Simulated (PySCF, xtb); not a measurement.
Al(F)2(Me)(SH2) (CH5AlF2S), SMILES S.[CH3][Al]([F])[F] (of its parts, which are bonded in the computed structure), neutral, multiplicity 1.

GFN2-xTB (xtb 6.7.1) at its own geometry gives an orbital gap of 4.57 eV and a dipole moment of 2.50 D.

Coordinates come from a B3LYP-D3(BJ)/def2-SVP optimisation. The structure was generated by enumeration; whether it is a known compound was not checked.

What does PBE/def2-TZVP in PySCF give? (The exact figures need the calculation; the answer reports its results.)

gap 5.31 eV (levels -7.01 and -1.70 eV), dipole 3.28 D.
